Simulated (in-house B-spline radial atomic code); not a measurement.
Whole-atom quantities along the 58-electron series, configuration 1s2 2s2 2p6 3s2 3p6 3d10 4s2 4p6 4d10 4f5/2(6) 4f7/2(6). Breit and QED terms are first order and not part of the total energy; the density at the nucleus is averaged over the nuclear charge. Computed with an all-electron radial atomic-structure program (B-spline basis): Dirac-Hartree-Fock, jj configuration that fills j = l - 1/2 first, finite nuclei.

```json
{"ion": "Np35+", "Z": "93", "E/Z² (Eh)": "-3.264", "Σ<r²> (bohr²)": "4.1658", "n(0)/Z³ (bohr⁻³)": "7.3393", "Lamb diamagnetic shielding (ppm)": "13459.6", "repulsion over attraction": "0.10595", "Breit energy (eV)": "1023.69", "self-energy (eV)": "963.61", "vacuum polarisation (eV)": "-231.31"}
{"ion": "Pu36+", "Z": "94", "E/Z² (Eh)": "-3.2814", "Σ<r²> (bohr²)": "4.022", "n(0)/Z³ (bohr⁻³)": "7.6015", "Lamb diamagnetic shielding (ppm)": "13703", "repulsion over attraction": "0.10465", "Breit energy (eV)": "1063.94", "self-energy (eV)": "1009.85", "vacuum polarisation (eV)": "-246.02"}
{"ion": "Am37+", "Z": "95", "E/Z² (Eh)": "?", "Σ<r²> (bohr²)": "?", "n(0)/Z³ (bohr⁻³)": "?", "Lamb diamagnetic shielding (ppm)": "?", "repulsion over attraction": "?", "Breit energy (eV)": "?", "self-energy (eV)": "?", "vacuum polarisation (eV)": "?"}
{"ion": "Cm38+", "Z": "96", "E/Z² (Eh)": "-3.3167", "Σ<r²> (bohr²)": "3.7556", "n(0)/Z³ (bohr⁻³)": "8.4928", "Lamb diamagnetic shielding (ppm)": "14206.6", "repulsion over attraction": "0.10206", "Breit energy (eV)": "1148.51", "self-energy (eV)": "1108.88", "vacuum polarisation (eV)": "-279.4"}
{"ion": "Bk39+", "Z": "97", "E/Z² (Eh)": "-3.3345", "Σ<r²> (bohr²)": "3.6321", "n(0)/Z³ (bohr⁻³)": "8.9494", "Lamb diamagnetic shielding (ppm)": "14465.3", "repulsion over attraction": "0.10077", "Breit energy (eV)": "1192.8", "self-energy (eV)": "1161.78", "vacuum polarisation (eV)": "-297.69"}
{"ion": "Cf40+", "Z": "98", "E/Z² (Eh)": "?", "Σ<r²> (bohr²)": "?", "n(0)/Z³ (bohr⁻³)": "?", "Lamb diamagnetic shielding (ppm)": "?", "repulsion over attraction": "?", "Breit energy (eV)": "?", "self-energy (eV)": "?", "vacuum polarisation (eV)": "?"}
{"ion": "Es41+", "Z": "99", "E/Z² (Eh)": "?", "Σ<r²> (bohr²)": "?", "n(0)/Z³ (bohr⁻³)": "?", "Lamb diamagnetic shielding (ppm)": "?", "repulsion over attraction": "?", "Breit energy (eV)": "?", "self-energy (eV)": "?", "vacuum polarisation (eV)": "?"}
{"ion": "Fm42+", "Z": "100", "E/Z² (Eh)": "-3.3885", "Σ<r²> (bohr²)": "3.2955", "n(0)/Z³ (bohr⁻³)": "10.428", "Lamb diamagnetic shielding (ppm)": "15273.1", "repulsion over attraction": "0.096968", "Breit energy (eV)": "1334.17", "self-energy (eV)": "1335.18", "vacuum polarisation (eV)": "-359.99"}
{"ion": "Md43+", "Z": "101", "E/Z² (Eh)": "-3.4069", "Σ<r²> (bohr²)": "3.1933", "n(0)/Z³ (bohr⁻³)": "11.007", "Lamb diamagnetic shielding (ppm)": "15554.2", "repulsion over attraction": "0.095711", "Breit energy (eV)": "1384.35", "self-energy (eV)": "1398.41", "vacuum polarisation (eV)": "-383.74"}
{"ion": "No44+", "Z": "102", "E/Z² (Eh)": "-3.4253", "Σ<r²> (bohr²)": "3.0958", "n(0)/Z³ (bohr⁻³)": "11.626", "Lamb diamagnetic shielding (ppm)": "15841.8", "repulsion over attraction": "0.094459", "Breit energy (eV)": "1436.13", "self-energy (eV)": "1464.66", "vacuum polarisation (eV)": "-409.13"}
```

Fill in the row of Am37+.

E/Z² (Eh): -3.299; Σ<r²> (bohr²): 3.8854; n(0)/Z³ (bohr⁻³): 7.9898; Lamb diamagnetic shielding (ppm): 13951.9; repulsion over attraction: 0.10335; Breit energy (eV): 1105.53; self-energy (eV): 1058.24; vacuum polarisation (eV): -262.02.

Fill in the row of Cf40+.

E/Z² (Eh): -3.3524; Σ<r²> (bohr²): 3.5145; n(0)/Z³ (bohr⁻³): 9.407; Lamb diamagnetic shielding (ppm): 14729; repulsion over attraction: 0.099498; Breit energy (eV): 1238.46; self-energy (eV): 1217.03; vacuum polarisation (eV): -317.1.

Fill in the row of Es41+.

E/Z² (Eh): -3.3704; Σ<r²> (bohr²): 3.4024; n(0)/Z³ (bohr⁻³): 9.9173; Lamb diamagnetic shielding (ppm): 14998.3; repulsion over attraction: 0.098229; Breit energy (eV): 1285.58; self-energy (eV): 1274.79; vacuum polarisation (eV): -337.9.

With what power of Z does the column «Σ<r²> (bohr²)» change over this range?

A fit of the logarithm of its size against log Z from Z = 93 to 102 has slope -3.21. Unscreened non-relativistic hydrogenic orbitals would give -2.

Run times: 10 timed runs behind this needed 0.56 to 0.95 s of wall time each (median 0.9 s), on one thread (processor not recorded).
